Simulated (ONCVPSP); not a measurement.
Nb: excitation energies, all-electron against ONCV

ONCVPSP 4.0.1 input, shortened (lines: element, Z, core and valence counts, functional; n l f; lmax; l rc ep ncon nbas qcut; lloc lpopt rc5 dvloc0; l nproj debl; icmod fcfact rcfact), LDA (Perdew-Zunger), scalar-relativistic:

```
  Nb 41.00    6    4        3      upf
    1    0    2.00
    2    0    2.00
    2    1    6.00
    3    0    2.00
    3    1    6.00
    3    2   10.00
    4    0    2.00
    4    1    6.00
    4    2    4.00
    5    0    1.00
    2
    0    1.50    0.00    3    8    8.30
    1    1.80    0.00    3    5    6.70
    2    1.65    0.00    4    8    5.20
    4    5    1.15    0.00
    0    2    3.10
    1    3    1.00
    2    1    0.90
    1    0.30    0.00
```

In the p channel the program set the typed energies aside and used -1.272, 0.250, 1.250 Ha.

Energies are relative to the spin-unpolarised reference configuration 4s2 4p6 4d4 5s1; without spin polarisation the order of configurations can differ from experiment. Not all tests gave a result: 1 of 4 tests not solved or not reliable.

```json
{"valence configuration": "4s2 4p6 4d4 5s0", "charge": "+1", "ΔE all-electron (eV)": "6.916", "error AE − PS (meV)": "-1.3"}
{"valence configuration": "4s2 4p6 4d3 5s0", "charge": "+2", "ΔE all-electron (eV)": "21.192", "error AE − PS (meV)": "-0.1"}
{"valence configuration": "4s2 4p6 4d3 5s1", "charge": "+1", "ΔE all-electron (eV)": "7.210", "error AE − PS (meV)": "+1.1"}
```

Levels in the configuration 4s2 4p6 4d3 5s0:

```csv
level,all-electron (eV),pseudo (eV)
4s,-76.013,-76.005
4p,-52.015,-52.011
4d,-19.325,-19.322
```

The ONCVPSP run behind this needed 2.5 s (wall time) on one thread (processor not recorded).
